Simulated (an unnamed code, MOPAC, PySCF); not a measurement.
Pd2(HCO2)4, neutral singlet in the gas phase. The multiplicity was assumed; other spin states weren't computed. In the def2 sets core potentials replace the inner electrons of Pd. The geometry has D4h symmetry (within 0.05 Å) and had no frequency check at the DFT level, so a distortion to lower symmetry isn't ruled out.

Cartesian coordinates (Å):
```xyz
18

Pd     0.0007    -0.0023     1.3073
Pd    -0.0007     0.0023    -1.3072
O      2.0395    -0.0040     1.1428
O      2.0383     0.0001    -1.1451
C      2.5753    -0.0025    -0.0014
H      3.6856    -0.0037    -0.0020
O      0.0025     2.0369     1.1474
O      0.0014     2.0408    -1.1406
C      0.0025     2.5753     0.0043
H      0.0036     3.6856     0.0062
O     -2.0383    -0.0001     1.1452
O     -2.0395     0.0040    -1.1428
C     -2.5753     0.0025     0.0014
H     -3.6856     0.0037     0.0021
O     -0.0014    -2.0408     1.1406
O     -0.0025    -2.0369    -1.1474
C     -0.0025    -2.5753    -0.0043
H     -0.0036    -3.6856    -0.0062
```
Charge 0, spin multiplicity 1.

All levels are single points at this geometry (r2SCAN-D4/def2-SVP); Pople sets use spherical d functions. Orbital energies aren't observables, and empty levels follow the basis.

B3LYP/6-31G* (LANL2DZ on Pd) in PySCF gives gap (eV) = 2.86.

Estimate the gap (eV) from each of these levels: B3LYP-D3(BJ)/def2-TZVP in the unnamed code; PBE-D3(BJ)/def2-TZVP in the unnamed code; PBE0-D3(BJ)/def2-TZVP in the unnamed code; r2SCAN-D4/def2-TZVP in the unnamed code; PBE/6-31G* (LANL2DZ on Pd) in PySCF; HF/6-31G* (LANL2DZ on Pd) in PySCF; PM6 in MOPAC; PM7 in MOPAC.


```
level                                gap (eV)
-----------------------------------  --------
B3LYP-D3(BJ)/def2-TZVP in unnamed        2.91
PBE-D3(BJ)/def2-TZVP in unnamed          0.66
PBE0-D3(BJ)/def2-TZVP in unnamed         3.44
r2SCAN-D4/def2-TZVP in unnamed           0.94
PBE/6-31G* (LANL2DZ on Pd) in PySCF      0.64
HF/6-31G* (LANL2DZ on Pd) in PySCF      13.40
PM6 in MOPAC                             7.38
PM7 in MOPAC                             5.70
```
